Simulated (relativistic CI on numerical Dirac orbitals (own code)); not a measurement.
Sensitivity of the levels of Fm XXVIII to α and to the nuclear radius

These numbers are calculated, not measured: Dirac-Coulomb-Breit CI, KLI orbitals optimised for each configuration, derivatives by finite differences, unscaled Slater integrals, QED left out (own radial code, finite nucleus).

Configurations in the expansion (outside the closed core [Kr] 4d10 4f14): 5s2 5p6 5d5, 5s2 5p6 5d4 5f, 5s2 5p4 5d7, 5s2 5p6 5d4 6s, 5s 5p6 5d6, 5s2 5p6 5d3 6s2, 5p6 5d7, 5p6 5d5 6s2. Levels of other configurations are missing.

With x = (α/α₀)² − 1 an excitation energy changes as ω = ω₀ + qx; K = 2q/ω₀ is the relative enhancement. Terms are leading LS components, so labels can repeat. The field-shift factor is F = δν/δ⟨r²⟩ for the transition from the lowest level.

Lowest level 5s2 5p6 5d5 4P_5/2.

| Level | ω₀ (cm⁻¹) | q (cm⁻¹) | F (GHz/fm²) |
| --- | --- | --- | --- |
| 5s2 5p6 5d5 6S_5/2 | 119552 | 147500 | 25.7 |
| 5s2 5p6 5d5 4G_7/2 | 147285 | 145000 | 25.7 |
| 5s2 5p6 5d5 4D_3/2 | 148381 | 146300 | 24.5 |
| 5s2 5p6 5d5 2H_11/2 | 154935 | 144400 | 27.2 |
| 5s2 5p6 5d5 2G_9/2 | 163847 | 147100 | 26.8 |
| 5s2 5p6 5d5 2D_5/2 | 169295 | 149800 | 27.3 |
| 5s2 5p6 5d5 4P_1/2 | 174745 | 156100 | 26.7 |
| 5s2 5p6 5d5 2F_7/2 | 179824 | 147000 | 25.1 |
| 5s2 5p6 5d5 2D_3/2 | 212589 | 157700 | 30.4 |
| 5s2 5p6 5d5 6S_5/2 | 263056 | 290400 | 49.2 |
| 5s2 5p6 5d5 4D_7/2 | 283686 | 294200 | 50 |
| 5s2 5p6 5d5 2I_11/2 | 289543 | 292600 | 52.1 |
| 5s2 5p6 5d5 4G_9/2 | 291666 | 292800 | 50.7 |

At this charge energies of transitions that change n are usually good to better than 1 %, and those within a shell (Δn = 0) to a few per cent. Terms inside the open d or f shell come out 10 to 20 % too wide with unscaled integrals.

Problem. Which transition from the lowest level has the largest |K|?

Solution. 5s2 5p6 5d5 6S_5/2 at 119552 cm⁻¹, K = 2.47.
